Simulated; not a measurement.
Reactions of C2H7AlSi (`C=C[SiH2][AlH2]`).

Isolated molecules relaxed with PBE0-D4/def2-TZVP; ΔE leaves out vibrations. CCSD(T)/CBS adds triple-zeta CCSD(T) − MP2 to the extrapolated MP2 energy (def2 sets, frozen cores). This one scheme is used for every species. Functionals use def2-TZVPP. B3LYP here is the variant with VWN-RPA as its local correlation; programs differ in this. def2 core potentials past Kr. For Se, Sn outer-core shells are correlated without core-valence functions, which leaves a few kJ/mol of doubt a bond. Scalar relativity is left out up to krypton. One conformer a species, not always the lowest. Close contacts that the SMILES don't draw, and that count in the energies: Al···F 2.00 Å in `FC[S][AlH2]`; Al···F 2.01 Å in `FC[SiH2][NH][AlH2]`.

```tsv
reaction	PBE-D4 (eV)	CCSD/CBS(def2) (eV)	B3LYP-D4 (eV)	CCSD(T)/CBS(def2) (eV)
`C=C[SiH2][AlH2]` + ethane → `CC[SiH2][AlH2]` + ethylene	0.13	0.11	0.13	0.11
`C=C[SiH2][AlH2]` + `CCl` → `[AlH2][CH2]Cl` + `C=C[SiH3]`	0.22	0.09	0.10	0.09
`C=C[SiH2][AlH2]` + `FCS` → `FC[S][AlH2]` + `C=C[SiH3]`	-1.07	-1.28	-1.20	-1.30
`C=C[SiH2][AlH2]` + `C[Si](O)(F)F` → `C[Si](F)(F)[O][AlH2]` + `C=C[SiH3]`	-1.46	-1.77	-1.76	-1.74
`C=C[SiH2][AlH2]` + `COCO` → `C=COCOC` + `[AlH2][SiH3]`	0.42	0.53	0.43	0.52
`C=C[SiH2][AlH2]` + `[AlH2][SH]` → `C=C[SiH2][S][AlH2]` + `[AlH3]`	-0.55	-0.67	-0.67	-0.69
`C=C[SiH2][AlH2]` + `OB1CC1` → `[AlH2][O]B1CC1` + `C=C[SiH3]`	-1.27	-1.55	-1.55	-1.52
`C=C[SiH2][AlH2]` + PH₃ → `[AlH2][SiH2]P` + ethylene	-0.31	-0.27	-0.25	-0.27
`C=C[SiH2][AlH2]` + `N[SiH2]CF` → `FC[SiH2][NH][AlH2]` + `C=C[SiH3]`	-1.12	-1.39	-1.33	-1.40
`C=C[SiH2][AlH2]` + `[SeH][SnH3]` → `C=C[SiH2][SnH3]` + `[AlH2][SeH]`	-0.79	-0.83	-0.81	-0.84
```

Largest T1 diagnostic: 0.014, for `[AlH2][SiH2]P`.

Wall times of runs on species here (4 to 14 atoms): PBE-D4/def2-TZVPP single point (26 runs), 0.4 to 4 s each on 2 to 4 threads, plus one NVIDIA H100 GPU for one of the runs; PBE0-D4/def2-TZVP vibrational analysis (18 runs), 6 s to 3.4 min each on 2 to 4 threads. They ran on various AMD EPYC, Arm Neoverse and Intel Xeon processors (where recorded). Some hosts and some GPUs were shared, so the times are rough. The program was a development build.
